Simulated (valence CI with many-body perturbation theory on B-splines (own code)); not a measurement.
**Pa XXIX: one-electron terms**

Computed by configuration interaction combined with many-body perturbation theory (CI+MBPT): three valence electrons over a frozen Dirac-Fock core [Kr] 4d10 4f14, a basis of 11 s, 11 p, 9 d, 7 f, 5 g, 2 h, 1 i functions for each j, with the one-electron correlation potential Σ1 (screened to all orders), the two-electron term Σ2, the three-electron term Σ3, Breit, model QED; selected single and double excitations, second order for the rest (own B-spline code, finite nucleus).

The last digits are not significant, and no measured levels were compared; by estimate large intervals hold to a few tenths of a per cent, small ones and those within an open d or f shell to about a per cent. The list stops below the first excitations out of the core.

These are the spectroscopic orbitals of the CI (the correlating ones are not listed), shaped by the core and the other valence electrons. h is the expectation value of the core's Dirac-Fock operator, without the valence repulsion; Σ1 is computed up to l = 3 at one energy for each symmetry, that of its lowest orbital but kept below the first core excitation, so for empty shells it is not the orbital's own correlation shift; Breit and QED include the response of the core.

```
Orbital  h (hartree)  Σ1 (cm⁻¹)  Breit (cm⁻¹)  QED (cm⁻¹)  ⟨r⟩ (bohr)
  5s1/2      -38.005     -25057          7573        6256      0.6345
  6s1/2      -22.853      -8324          3359        2778       1.054
  7s1/2       -15.33      -3950          1765        1484       1.576
  8s1/2       -11.01      -2239          1059         892       2.199
  5p1/2      -35.565     -24638         11539         653      0.6499
  6p1/2      -21.652      -8244          5126         289       1.087
  7p1/2      -14.654      -4016          2752         159       1.622
  8p1/2      -10.592      -2307          1675        96.7       2.260
  5p3/2      -33.058     -19326          5756         970      0.7022
  6p3/2      -20.477      -6947          2655         447       1.151
  7p3/2      -13.999      -3487          1667         249       1.700
  8p3/2      -10.189      -2038          1026         153       2.351
  5d3/2      -29.235     -16195          4118        -254      0.7369
  6d3/2      -18.554      -6329          1995        -122       1.215
  7d3/2      -12.893      -3326          1142       -69.1       1.790
  5d5/2      -28.765     -15161          2616       -25.6      0.7508
  6d5/2      -18.322      -6014          1263       -11.6       1.231
  7d5/2       -12.76      -3176           739        -6.3       1.810
  5f5/2       -24.13     -11793          1008        -205      0.8052
  6f5/2      -15.994      -5316           557        -108       1.321
  5f7/2      -24.013     -11470           331        -124      0.8102
  6f7/2      -15.933      -5170           175       -65.7       1.327
  5g7/2      -19.921                      137       -24.5      0.8577
  5g9/2      -19.915                    -78.8        -9.7      0.8583
```

Among the shells of the start configuration 5s2 5p1, Σ1 is largest in size for 5s1/2, where it is 0.30 % of h.

Lowest root of each symmetry, sizes in configuration state functions:

| J | Parity | Roots | Reference | Variational | Second order | Change by selected CI (cm⁻¹) | Change by second order (cm⁻¹) |
| --- | --- | --- | --- | --- | --- | --- | --- |
| 1/2 | even | 3 | 50 | 3652 | 8125 | -2416 | -1 |
| 3/2 | even | 3 | 80 | 5671 | 18432 | -1080 | -2 |
| 5/2 | even | 2 | 85 | 5816 | 19915 | -1754 | -4 |
| 1/2 | odd | 1 | 48 | 1812 | 8168 | -2256 | -2 |
| 3/2 | odd | 2 | 78 | 4407 | 16484 | -2072 | -2 |

Cost: the calculation behind this took 82 s (wall time) on one thread of Arm Neoverse V1. The host was shared with other jobs.
